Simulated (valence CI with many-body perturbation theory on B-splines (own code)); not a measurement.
Ra48+: fill in the table

Method: valence CI with perturbative core correlation (CI+MBPT): four valence electrons over a frozen Dirac-Fock core [Kr], a basis of 9 s, 9 p, 10 d, 8 f, 5 g, 3 h, 1 i functions for each j, with the one-electron correlation potential Σ1 (screened to all orders), the two-electron term Σ2, the three-electron term Σ3, Breit, model QED; selected single and double excitations, second order for the rest (own B-spline code, finite nucleus).

No measured spectrum was set against this ion. As an estimate, large intervals hold to a few tenths of a per cent, small ones and those within an open d or f shell to about a per cent. The list stops below the first excitations out of the core. Only levels of the ground parity were solved; by the run's estimate the other parity begins above the list, which can be wrong where configurations are misplaced.

| Level | E (eV) |
| --- | --- |
| (4d3/2^4) J=0 | 0.000 |
| (4d3/2^3 4d5/2) J=1 | 41.420 |
| (4d3/2^3 4d5/2) J=4 | 47.783 |
| (4d3/2^3 4d5/2) J=2 | ? |
| (4d3/2^3 4d5/2) J=3 | 50.713 |
| (4d3/2^2 4d5/2^2) J=2 [a] | 87.240 |
| (4d3/2^2 4d5/2^2) J=0 [a] | ? |
| (4d3/2^2 4d5/2^2) J=4 [a] | ? |
| (4d3/2^2 4d5/2^2) J=3 [a] | ? |
| (4d3/2^2 4d5/2^2) J=5 | 91.923 |
| (4d3/2^2 4d5/2^2) J=6 | 93.743 |
| (4d3/2^2 4d5/2^2) J=1 | 94.145 |
| (4d3/2^2 4d5/2^2) J=3 [b] | ? |
| (4d3/2^2 4d5/2^2) J=4 [b] | 96.284 |
| (4d3/2^2 4d5/2^2) J=2 [b] | 96.939 |
| (4d3/2^2 4d5/2^2) J=2 [c] | 103.145 |
| (4d3/2^2 4d5/2^2) J=4 [c] | ? |
| (4d3/2^2 4d5/2^2) J=2 [d] | 111.786 |
| (4d3/2^2 4d5/2^2) J=0 [b] | 120.078 |
| (4d3/2 4d5/2^3) J=4 [a] | 134.981 |

Levels are named by their leading jj configuration (3d3/2^4 stands for four electrons in 3d with j = 3/2), which in mixed levels can hold well under half, so a name can repeat and another be missing. Letters in brackets count levels of one name in rising energy.

The levels stand in rising order. What does the calculation give for the missing energies?

(4d3/2^3 4d5/2) J=2 49.188; (4d3/2^2 4d5/2^2) J=0 [a] 87.272; (4d3/2^2 4d5/2^2) J=4 [a] 89.064; (4d3/2^2 4d5/2^2) J=3 [a] 89.697; (4d3/2^2 4d5/2^2) J=3 [b] 95.601; (4d3/2^2 4d5/2^2) J=4 [c] 105.544.

Cost: the run behind this took 2.2 min of wall time on one thread of Arm Neoverse V1. The host was shared with other jobs, which can slow a run.
